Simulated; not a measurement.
Input (CCSD(T)/aug-cc-pV(T+d)Z):
A basis named .json is the Basis Set Exchange file of that set.

Input:
```yaml
crystal:
  periodic: [false, false, false]
  atoms:
    - {symbol: Si, position_ang: [-0.00000000, -0.00000000, -1.18991524]}
    - {symbol: C, position_ang: [0.00000000, 0.00000000, 0.65490404]}
    - {symbol: N, position_ang: [0.00000000, 0.00000000, 1.81848417]}
basis:
  gaussian:
    orbitals: aug-cc-pV_T+d_Z.json
total_charge: 1
magnetization: {spin_polarized: false}
correlation: {method: ccsd_t, electrons: outside_noble_gas}
```

Output:

```
Functional definition: HF
integrals: 0.33 GiB planned
887 factors; integrals over basis functions are off by at most 1.1e-3 eV
mean field: 0.37 GiB planned
mean field evaluation 1: about -10358.1486 eV, gradient 5.2e1 eV
mean field evaluation 2: about -10358.1574 eV, gradient 5.3e1 eV
mean field evaluation 4: about -10365.3290 eV, gradient 7.3e0 eV
mean field evaluation 8: about -10365.5256 eV, gradient 5.7e-1 eV
mean field evaluation 16: about -10365.3213 eV, gradient 7.3e0 eV
mean field -10365.52817117 eV, -380.9261342833 hartree, gradient 8.6e-6 eV, S^2 0.000000; 0 other end points of the search recorded, 0 dependent functions left out; unrestricted orbitals would lower it
7 core orbitals not correlated
reference -10365.52817117 eV, -380.9261342833 hartree; 6, 6 occupied and 134, 134 virtual orbitals, 887 factors
second order -11.01738086 eV of doubles, -0.00000000 eV of singles
coupled cluster: 0.63 GiB planned
cycle   1  -10.68472346 eV  change    3.3e-1 eV  update   1.1e-1
cycle   2  -11.16679121 eV  change   -4.8e-1 eV  update   4.2e-2
cycle   3  -11.29445612 eV  change   -1.3e-1 eV  update   2.0e-2
cycle   4  -11.29044038 eV  change    4.0e-3 eV  update   6.0e-3
cycle   5  -11.29342300 eV  change   -3.0e-3 eV  update   2.1e-3
cycle   6  -11.29438569 eV  change   -9.6e-4 eV  update   6.1e-4
cycle   7  -11.29457151 eV  change   -1.9e-4 eV  update   2.2e-4
cycle   8  -11.29461529 eV  change   -4.4e-5 eV  update   7.5e-5
cycle   9  -11.29465233 eV  change   -3.7e-5 eV  update   3.0e-5
cycle  10  -11.29466732 eV  change   -1.5e-5 eV  update   9.8e-6
perturbative correction -0.66783443 eV, -0.0245424625 hartree
Total energy: -10377.49067292 eV, -381.3657481141 hartree
```

This state (charge 1, singlet) is run at the relaxed geometry of the species with charge 0 and multiplicity 2.
